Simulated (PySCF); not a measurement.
These are PBE-D3(BJ)/def2-TZVP // B3LYP-D3(BJ)/def2-TZVP in PySCF values and carry that method's errors. Isolated molecules, 0 K electronic values unless said otherwise. One relaxed conformer stands for a flexible species; it need not be the lowest. Excitations are Tamm–Dancoff values on a coarser integration grid. The basis has no diffuse functions, so Rydberg states are missing or too high.

Reference species (SMILES): `N=BCN` (N–B–C–N torsion 0°, B–C–N–H torsion -58°) (neutral, multiplicity 1).

```json
{
  "HOMO–LUMO gap": "5.19 eV",
  "brightest of the four lowest singlets (TDA)": "5.93 eV"
}
```

Changed species: `[H]/N=C/NB` (H–B–N–C torsion 0°, B–N–C–N torsion 0°).

### Question
Predict the effect on the HOMO–LUMO gap and brightest of the four lowest singlets (TDA).

### Answer
the HOMO–LUMO gap drops by 0.84 eV, to 4.35 eV; the brightest of the four lowest singlets (TDA) falls by 0.10 eV, to 5.83 eV.
